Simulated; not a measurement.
Input (PBE-QIDH/def2-TZVPD):

Input:
```yaml
crystal:
  periodic: [false, false, false]
  atoms:
    - {symbol: C, position_ang: [-1.39021031, -0.64841379, 1.00566775]}
    - {symbol: C, position_ang: [-0.61698583, 0.42726344, 0.26481970]}
    - {symbol: F, position_ang: [-1.25630931, 0.71903126, -0.93264633]}
    - {symbol: C, position_ang: [0.82179664, -0.00549832, 0.03098808]}
    - {symbol: O, position_ang: [1.61717138, -0.09439175, 0.92946768]}
    - {symbol: O, position_ang: [1.09687490, -0.30006465, -1.24752609]}
    - {symbol: H, position_ang: [-1.44270428, -1.55691893, 0.40484790]}
    - {symbol: H, position_ang: [-0.89788714, -0.87332865, 1.95108082]}
    - {symbol: H, position_ang: [-2.40214268, -0.29721984, 1.20389170]}
    - {symbol: H, position_ang: [-0.57715098, 1.34961727, 0.84881318]}
    - {symbol: H, position_ang: [2.02669552, -0.57788799, -1.27920265]}
basis:
  gaussian:
    orbitals: def2-TZVPD
hamiltonian:
  xc: {name: PBE-QIDH}
magnetization: {spin_polarized: false}
correlation: {electrons: outside_noble_gas}
```

End of the output:

```
integrals: 0.85 GiB planned
1852 factors; integrals over basis functions are off by at most 9.1e-4 eV
mean field: 1.86 GiB planned
mean field evaluation 1: about -9978.7471 eV, gradient 5.2e1 eV
mean field evaluation 2: about -9978.8447 eV, gradient 5.2e1 eV
mean field evaluation 4: about -9983.5573 eV, gradient 6.6e0 eV
mean field evaluation 8: about -9983.6524 eV, gradient 7.2e-1 eV
mean field evaluation 16: about -9983.6537 eV, gradient 5.0e-4 eV
mean field -9983.65369053 eV, -366.8925059634 hartree, gradient 2.8e-6 eV, S^2 0.000000; 0 other end points of the search recorded, 0 dependent functions left out
6 core orbitals not correlated
reference -9983.65370834 eV, -366.8925066181 hartree; 18, 18 occupied and 252, 252 virtual orbitals, 1852 factors
second order -36.72790748 eV of doubles, -0.00000000 eV of singles
Total energy: -9995.89634417 eV, -367.3424151864 hartree
```
